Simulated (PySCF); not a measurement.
# Cm⁵³⁺: ionisation energy

Cm⁵³⁺ [Kr] 4d7 (4F) → Cm⁵⁴⁺ [Kr] 4d6 (5D), as a difference of total energies. Calculation: PySCF 2.14, in an uncontracted even-tempered set (18 s from 7.2 bohr⁻², ratio 2.5; 14 p from 9.3 bohr⁻², ratio 2.5; 8 d from 9.3 bohr⁻², ratio 2.5; 4 f from 44 bohr⁻², ratio 2.7; 3 g from 65 bohr⁻², ratio 2.7); the spin-free X2C one-electron Hamiltonian (Gaussian nucleus). The calculations carry no spin-orbit coupling.

```csv
method,ionisation energy (eV)
UHF,3229.8
BHandHLYP,3231.6
M06-2X,3232.5
```

Spin-orbit coupling is strong in these open shells (close to jj coupling). The scalar numbers leave it out and a first-order estimate fails, so it can dominate the gap to the real levels.

Breit and QED terms and the two-electron picture change are absent.

For comparison: 3207 ± 5 eV (theoretical estimate listed by NIST; NIST Atomic Spectra Database, ionization energies).
